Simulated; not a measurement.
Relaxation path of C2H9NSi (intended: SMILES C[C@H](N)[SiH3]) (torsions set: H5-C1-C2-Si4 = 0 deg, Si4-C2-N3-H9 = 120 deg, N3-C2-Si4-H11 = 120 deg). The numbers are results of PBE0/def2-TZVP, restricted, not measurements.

SMILES: C[C@H](N)[SiH3]
```xyz
13

C     -0.5256    -1.3341    -0.1070
C      0.3704    -0.2102     0.4141
N     -0.2630     0.4546     1.5514
Si     0.6872     1.0398    -0.9539
H     -0.7883    -1.1620    -1.1730
H     -1.4625    -1.3787     0.4879
H     -0.0100    -2.3138    -0.0122
H      1.3481    -0.6400     0.7266
H     -1.1922     0.0038     1.7188
H     -0.4717     1.4431     1.2798
H      2.1286     1.1014    -1.2382
H     -0.0350     0.6312    -2.1677
H      0.2140     2.3649    -0.5267
```
Charge 0, spin multiplicity 1.

Energy above the end point at the optimiser's evaluations (trial steps that it rejected included):

```
evaluation | kcal/mol
        1 | ############################## 13.01
        2 | ##################### 8.91
        3 | ################### 8.30
        4 | ################# 7.31
        5 | ############### 6.38
        6 | ############# 5.82
        7 | ######## 3.31
        8 | ##### 2.36
        9 | ################ 6.73
       10 | ##### 2.10
       11 | ##### 2.00
       12 | #### 1.90
       13 | #### 1.70
       14 | ### 1.34
       15 | ## 0.99
       16 | # 0.28
       17 |  0.09
       18 |  0.09
       19 |  0.04
       20 |  0.02
       21 |  0.00
       22 |  0.00
       23 |  0.00
```

Distances along the way (Å):

```
evaluation  N3–H10  N3–H9  Si4–H12
----------  ------  -----  -------
1             1.05   1.05     1.47
5             1.02   1.02     1.49
9             1.01   1.01     1.48
14            1.01   1.01     1.51
18            1.01   1.01     1.50
23            1.01   1.01     1.49
```

Outcome: the intended bonds are there; minimum (C1).
